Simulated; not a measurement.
Spin states of trisilane, started from a rough parent molecule geometry. Each multiplicity (1, 3) was relaxed separately from this start (or a copy with other small noise):

```xyz
11

Si     1.8712     0.7144    -0.0281
Si     0.1782    -0.8744    -0.1162
Si    -1.9710    -0.0740     0.1412
H      3.1789     0.2193    -0.1614
H      1.6154     1.6710    -1.1012
H      1.8085     1.4864     1.1927
H      0.4289    -1.9367     0.9537
H      0.2952    -1.6712    -1.3617
H     -2.2313     0.8695    -0.9774
H     -2.1258     0.6465     1.3715
H     -3.0484    -1.0508     0.0869
```

Charge 0. Energies are electronic, without zero-point terms. Runs at multiplicity 5 are not shown (unconverged, doubtful or too high), so this orders the listed states alone. The multiplicity alone is fixed; the spatial state is the one that the search reached.

Results with r2SCAN/def2-TZVP (unrestricted):

```tsv
state	ΔE (kcal/mol)	<S²>	point group	bonding	Hessian
singlet	0.0	0.00	C2v	same bonds	minimum
triplet	70.8	2.01	C1 (nearly Cs)	separated H5Si2 + H3Si (closest contact Si···H 3.7 Å), [SiH2][SiH3].[SiH3]	very flat minimum (lowest mode 10i cm⁻¹; its symmetry is not resolved)
```

- singlet: Distances (Å): Si1–Si2 2.340, Si1–H4 1.487, Si1–H5 1.487, Si1–H6 1.487, Si2–Si3 2.340, Si2–H7 1.490, Si2–H8 1.490, Si3–H9 1.487 (the first ones only); angles (°): Si2–Si1–H4 111.3, Si2–Si1–H5 109.9, Si2–Si1–H6 109.9, H4–Si1–H5 108.6, H4–Si1–H6 108.6, H5–Si1–H6 108.5, Si1–Si2–Si3 110.7, Si1–Si2–H7 109.5 (the first ones only).
- triplet: Bonds (Å): Si1–Si2 2.324, Si1–H4 1.489, Si1–H5 1.486, Si1–H6 1.486, Si2–H7 1.487, Si2–H8 1.487, Si3–H9 1.484, Si3–H10 1.485 (the first ones only); angles (°): Si2–Si1–H4 112.9, Si2–Si1–H5 109.1, Si2–Si1–H6 109.1, H4–Si1–H5 108.4, H4–Si1–H6 108.4, H5–Si1–H6 109.0, Si1–Si2–H7 115.1, Si1–Si2–H8 115.1 (the first ones only); closest contact between the pieces: Si2···H10 3.65.

triplet: Which piece holds the spin is not read from the run.
triplet: Distances between the pieces and their soft modes are only loosely converged.
